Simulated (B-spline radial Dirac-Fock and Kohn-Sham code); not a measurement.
Subshell photoionisation cross sections of Rf⁺ against photon energy

System: the Rf⁺ ion, configuration [Rn] 5f14 6d1 7s2 (predicted ground configuration).

Model: independent-particle photoionisation in a Dirac-Hartree-Slater potential with a Latter tail, all multipoles, thresholds from Dirac-Fock ΔSCF. Program: an atomic code on a B-spline grid. Values are in kb; a dash marks an energy below the computed threshold.

```csv
hν (eV),4d3/2,4f5/2,5s,5p3/2,5f5/2
39.7,–,–,–,–,975
67,–,–,–,–,5060
270,–,–,–,–,62.8
312,–,–,–,–,58.2
579,–,–,37.9,147,219
661,–,–,32.0,127,207
671,–,–,31.4,124,205
673,–,–,31.3,124,204
750,–,39.2,27.5,109,186
1910,137,295,8.37,30.4,33.2
2010,129,257,7.80,28.1,29.3
2610,88.5,122,5.28,18.4,14.7
2780,79.8,101,4.78,16.5,12.4
3010,69.6,79.0,4.21,14.4,9.86
5610,19.2,10.1,1.58,4.68,1.42
5970,16.6,8.13,1.42,4.16,1.15
8790,6.27,1.97,0.737,1.91,0.295
26900,0.229,0.0215,0.0927,0.146,0.00353
30000,0.161,0.0135,0.0746,0.110,0.00223
39800,0.0626,0.00396,0.0419,0.0527,0.000662
47500,0.0342,0.00183,0.0289,0.0327,0.000307
82800,0.00491,0.000158,0.00860,0.00687,2.70e-05
113000,0.00163,4.04e-05,0.00425,0.00278,6.95e-06
```

At 113000 eV the multipoles beyond E1 give 53.5 % of 4d3/2, 73.5 % of 4f5/2, 8.5 % of 5s, 33.5 % of 5p3/2, 73.3 % of 5f5/2.

Run: 16 s of CPU time on 1 thread of Neoverse-N1 (shared host), peak memory 0.50 GiB.
